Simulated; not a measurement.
The numbers below are computed, except where a source is named.
Task: Neutral radium: order these configurations by energy. Level of theory: scalar-relativistic Kohn-Sham, LDA (Slater exchange, Perdew-Wang correlation), spin-polarised, spherical densities, finite nucleus; Fermi nuclear charge, rms radius of each element as measured or else 0.836 A^(1/3) + 0.57 fm (a radial shooting solver on a logarithmic mesh with Libxc functionals). Open shells are filled with parallel spins first. [Rn] 5f1 7s1; [Rn] 6d1 7s1; [Rn] 7s1 7p1; [Rn] 7s2.

Result: From the lowest, in eV above it: [Rn] 7s2 0.000; [Rn] 6d1 7s1 1.640; [Rn] 7s1 7p1 2.101; [Rn] 5f1 7s1 4.401.

Cost: 4 timed runs behind this took 0.48 to 6.7 s of wall time each, on one thread (processor not recorded).
